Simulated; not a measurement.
Consider the ligand exchange at the Si–C bond: `O[SiH](S)CF` + NH₃ → `N[SiH](O)S` + fluoromethane.

Isolated molecules relaxed with PBE0-D4/def2-TZVP; ΔE leaves out vibrations. CBS: MP2 limit from def2 TZ/QZ plus the TZ coupled-cluster correction, frozen cores. This one scheme is used for every species. One conformer a species, not always the lowest.

```tsv
species	MP2/def2-TZVPP energy (Eh)
`O[SiH](S)CF`	-902.69880
NH₃	-56.45581
`N[SiH](O)S`	-819.65205
`CF`	-139.53433
```

Task: Work out ΔE.

Result: ΔE = (-819.65205) + (-139.53433) − (-902.69880) − (-56.45581) = -0.03177 Eh = -83.4 kJ/mol. CCSD(T)/CBS gives -79.8 kJ/mol.

Largest T1 diagnostic among the species: 0.012.

Leaving LDA and LC-ωPBE aside and taking each functional with its dispersion term where it has one, the values, not all of them listed here, spread over 16.6 kJ/mol, from BHLYP-D4 to PBE-D4. In def2-TZVPP, CCSD(T) changes the Hartree–Fock value by +16.5 kJ/mol (the triples alone add +2.5 kJ/mol) and MP2 changes it by +13.2 kJ/mol.

Wall-clock times of runs on species here: PBE0-D4/def2-TZVP vibrational analysis (4 runs), 7.5 s to 2.4 min each. They ran on 2 to 4 threads of various AMD EPYC and Arm Neoverse processors (where recorded). Some shared hosts; development build.
